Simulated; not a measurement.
Reactions of AlBH₄S₂, SMILES `[AlH2][S]BS`.

Program: an electronic-structure code. Geometries: PBE0-D4/def2-TZVP. ΔE: electronic, gas phase. CCSD(T)/CBS is the MP2 limit (def2-TZVPP, def2-QZVPP) plus CCSD(T) − MP2 in def2-TZVPP, frozen cores. This one scheme is used for every species. DFT in def2-TZVPP. Each species was taken in one conformer, which may not be the lowest.

```tsv
reaction	CCSD(T)/CBS(def2) (kcal/mol)
`[AlH2][S]BS` + `O[SiH](O)O` → `O[SiH](O)[O][AlH2]` + `SBS`	-13.7
`[AlH2][S]BS` + silanol → `[SiH3]OBS` + `[AlH2][SH]`	-14.0
`[AlH2][S]BS` + `N[SiH3]` → `[SiH3]NBS` + `[AlH2][SH]`	-13.0
`[AlH2][S]BS` + H₂ → `B[S][AlH2]` + H₂S	13.2
`[AlH2][S]BS` + PH₃ → `PBS` + `[AlH2][SH]`	9.1
`[AlH2][S]BS` + `C=C[SiH2]S` → `C=C[SiH2][S][AlH2]` + `SBS`	-5.4
`[AlH2][S]BS` + ethanol → `CCOBS` + `[AlH2][SH]`	?
`[AlH2][S]BS` + H₂O → `OBS` + `[AlH2][SH]`	?
`[AlH2][S]BS` + tert-butanol → `CC(C)(C)[O][AlH2]` + `SBS`	-7.6
`[AlH2][S]BS` + `NCS` → `[AlH2][NH]CS` + `SBS`	?
```

**Question.** Fill in the missing values. (An estimate is asked.)

**Answer.** Computed: `[AlH2][S]BS` + ethanol → `CCOBS` + `[AlH2][SH]`: -16.4 kcal/mol; `[AlH2][S]BS` + H₂O → `OBS` + `[AlH2][SH]`: -13.5 kcal/mol; `[AlH2][S]BS` + `NCS` → `[AlH2][NH]CS` + `SBS`: -0.4 kcal/mol.

Largest T1 diagnostic: 0.016, for `PBS`.

Wall-clock times of runs on species here: PBE0-D4/def2-TZVP vibrational analysis (19 runs), 0.15 s to 3.6 min each. They ran on 2 to 4 threads of various AMD EPYC, Arm Neoverse and Intel Xeon processors (where recorded). Some shared hosts; development build.
